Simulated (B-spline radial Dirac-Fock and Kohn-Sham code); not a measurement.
In the model described below, an M1 (3s) vacancy in the free uranium atom in the configuration [Rn] 5f4 7s2 (not the ground configuration), lives for 0.033 fs, which corresponds to a natural width of 19.7 eV. Out of 1000 such holes, about 5.8 decay by emitting a photon, 911 by a Coster-Kronig transition that moves the hole within the M shell, and the rest by ordinary Auger emission. The strongest X-ray line is M1-N2 at 4274.8 eV, with 39 % of the radiative rate. The strongest electron group is M1-M3N7 near 826 eV, with 26 % of the non-radiative rate. The Coster-Kronig yields by final subshell (the deeper hole where both stay in the shell) are M2 0.085, M3 0.605, M4 0.095, M5 0.126. Independent-particle models tend to overestimate Coster-Kronig rates.

Input of the calculation (task.json; shells as n, l, electrons):

```json
{"items": [{
  "Z": 92,
  "q": 0,
  "cfg": [[1, 0, 2], [2, 0, 2], [2, 1, 6], [3, 0, 2], [3, 1, 6], [3, 2, 10], [4, 0, 2], [4, 1, 6], [4, 2, 10], [4, 3, 14], [5, 0, 2], [5, 1, 6], [5, 2, 10], [5, 3, 4], [6, 0, 2], [6, 1, 6], [7, 0, 2]],
  "A": 238,
  "rrms": 5.8571,
  "do": ["binding", "quiet", "decay"],
  "holes": ["K", "L1", "L2", "L3", "M1", "M2", "M3", "M4", "M5", "N1", "N2", "N3", "N4", "N5", "N6", "N7"]
}]}
```

Run with: `python xray_run.py task.json out`

Level of theory: one-electron (LDA, Dirac) transition rates at Dirac-Fock energies; a radial B-spline solver.
